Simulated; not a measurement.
Reactions of C2H8BNO (`COBCN`).

Calculated with an electronic-structure code (gas phase, PBE0-D4/def2-TZVP geometries, no zero-point term in ΔE). CCSD(T)/CBS adds triple-zeta CCSD(T) − MP2 to the extrapolated MP2 energy (def2 sets, frozen cores). This one scheme is used for every species. For Br, Ga outer-core shells are correlated without core-valence functions, which leaves a few kJ/mol of doubt a bond. Scalar relativity is left out up to krypton. Each species was taken in one conformer, which may not be the lowest.

```csv
reaction,MP2/CBS(def2) (kJ/mol)
`COBCN` + `C[CH2][AlH2]` → `BOC` + `C[CH]([AlH2])CN`,35
`COBCN` + `OB([SiH3])Cl` → `COB([SiH3])Cl` + `NCBO`,-19
`COBCN` + `[OH][GaH][Br]` → `COBBr` + `N[CH2][GaH][OH]`,76
`COBCN` + `CB(O)S` → `COBS` + `CB(O)CN`,-1
`COBCN` + `N[Si](N)(F)[SiH3]` → `NBCN` + `CO[Si](N)(F)[SiH3]`,-31
`COBCN` + `[SiH3][O][ZnH]` → `COB[SiH3]` + `NC[O][ZnH]`,206
`COBCN` + `O[SiH](F)[SiH2]Cl` → `NCBCl` + `CO[SiH2][SiH](O)F`,54
```

Task: Give the CCSD(T)/CBS values in the same order. (Best estimate.)

Result: The calculation gave: 37, -17, 79, -1, -30, 194, 56 kJ/mol.

Largest T1 diagnostic: 0.016, for `NC[O][ZnH]`.

Wall-clock times of runs on species here: PBE0-D4/def2-TZVP vibrational analysis (13 runs), 28 s to 2.8 min each. They ran on 2 to 4 threads of various AMD EPYC, Arm Neoverse and Intel Xeon processors (where recorded). Some shared hosts; development build.
